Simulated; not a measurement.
The fermium ion Fm64+, configuration [Kr] (the NIST ground configuration). Method: scalar-relativistic Kohn-Sham, LB94 model potential, spin-polarised, spherical densities, finite nucleus; Fermi nuclear charge, rms radius 5.89 fm (estimated from 0.836 A^(1/3) + 0.57 fm); computed with a radial shooting solver on a logarithmic mesh with Libxc functionals.

Normalised radial functions P(r) = r R(r), r in bohr:

```
   r/bohr * 3d (the largest magnitude, 2.92, reaches the edge; | marks zero)
 0.001287 *
 0.001845 *
 0.002624 *
 0.003731 *
 0.005348 *
 0.007604 |*
  0.01081 |*
   0.0155 |  *
  0.02204 |      *
  0.03133 |              *
  0.04491 |                           *
  0.06386 |                                           *
   0.0908 |                                                      *
   0.1301 |                                                  *
   0.1851 |                              *
   0.2631 |          *
   0.3771 | *
   0.5363 *
   0.7625 *
```

3d: eigenvalue -8387.6 eV, 0 radial nodes, <r> = 0.122 bohr, 90 % of the charge inside 0.187 bohr.

Cost: the calculation behind this took 0.19 s of wall time on one thread (processor not recorded).
